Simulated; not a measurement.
Q: Spin polarisation of the 5f2 shell in Pa2+. Start: [Rn] 5f(up 1, down 1) 6d(up 0.5, down 0.5); electrons of 5f are moved from spin down to spin up, other shells keep equal spins. Calculated with a radial shooting solver on a logarithmic mesh with Libxc functionals: scalar-relativistic Kohn-Sham, PBE, spin-polarised, spherical densities, finite nucleus; Fermi nuclear charge, rms radius of each element as measured or else 0.836 A^(1/3) + 0.57 fm. Estimate the energy gained and the exchange splitting at a moment of 2 Bohr magnetons.

A: At moment 2 the spin-polarisation energy is -0.527 eV and the 5f exchange splitting 1.054 eV, that is 0.527 eV per Bohr magneton; E = -I m^2/4 would give I = 0.527 eV.

Two timed runs behind this took 0.36 s of wall time each, on one thread (processor not recorded).
